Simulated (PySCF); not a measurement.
NMR problem set

Theoretical values (PySCF 2.14.0 with density-fitted response routines): PBE0/pcSseg-1 with gauge-including orbitals, GFN2-xTB structure, couplings computed with B3LYP/pcJ-1 (spin–dipole term left out of most H,H and C,H couplings). In vacuum, relativity neglected, single conformer, rapidly exchanging positions averaged.

Referencing at the same level of theory: TMS for $^{1}$H (σref 31.72), $^{13}$C (σref 186.93). Multiplet labels drop J under 1 Hz and among equivalent protons, and merge close values. Unscaled 3J(H,H) run several per cent high. Where no couplings were computed, multiplicities follow the n + 1 count of equivalent neighbours, and m marks all less simple cases (inequivalent or close neighbours, rings, F or P nearby). Shifts are as computed. Against solution values, carbons near 30 ppm lie about +3 ppm off and those near 130 ppm about +5 ppm. Of 1211 compounds with measured shifts, 218 miss one by over three times the rms of a fit or turn the order of signals round; such compounds aren't used in these exercises.

Question: C6H10O. $^{1}$H NMR (600 MHz, computed): δ 2.28 (m, 4H), 1.87 (m, 4H), 1.68 (m, 2H). $^{13}$C{$^{1}$H} NMR (computed): δ 213.6, 45.6, 32.3, 29.8. What is it?

Answer: `C1C(=O)CCCC1`. Rings plus π bonds: 2 (1 ring in the answer). 4 carbon signals for 6 carbons: some carbons are equivalent by symmetry or fast rotation. Carbon types of the structure: 1 × C, 5 × CH2, which accounts for all hydrogens. δC 213.6: ketone carbonyl carbon; low-lying n→π* states of the double bond to the heteroatom give a large paramagnetic term (-274 ppm). δC 45.6: sp3 CH2 α to a carbonyl; the adjacent C=O deshields it moderately. δC 32.3, 29.8: sp3 CH2 in a ring; aliphatic region, no heteroatom directly attached. δH 2.28: hydrogen on an sp3 CH2 α to a carbonyl; α to C=O.

The shifts were computed for this structure.

Question: C6H10O. $^{1}$H NMR (300 MHz, computed): δ 6.12 (m, 1H), 5.97 (m, 1H), 5.48 (m, 1H), 4.65 (m, 1H), 4.57 (m, 1H), 2.38 (m, 1H), 2.36 (m, 1H), 1.44 (s, 3H). $^{13}$C{$^{1}$H} NMR (computed): δ 152.0 (CH), 117.6 (CH2), 86.8 (C), 64.9 (CH2), 35.1 (CH2), 31.1 (CH3). What is it?

Answer: SMILES C=C[C@]1(C)CCO1. Rings plus π bonds: 2 (1 ring in the answer). 6 carbon signals for 6 carbons: no two carbons are equivalent. Carbon types of the structure: 1 × C, 1 × CH, 3 × CH2, 1 × CH3, which accounts for all hydrogens. δC 152.0: alkene CH; an sp2 carbon of a C=C bond. δC 117.6: terminal =CH2 carbon; the olefinic region. δC 86.8: allylic fully substituted sp3 carbon bonded to O; pulled downfield by the heteroatom. δC 64.9: sp3 CH2 bonded to O; pulled downfield by the heteroatom.

This is the structure that produced the data.

Wall-clock times with 17 atoms in the input: PBE0/pcSseg-1 NMR shielding (2 runs), 18 to 23 s each; B3LYP/pcJ-1 indirect spin-spin coupling, 78 s. They ran on one thread of Arm Neoverse V1 (where recorded). Each time covers all that its run computed. Some hosts were shared, so the times are rough.
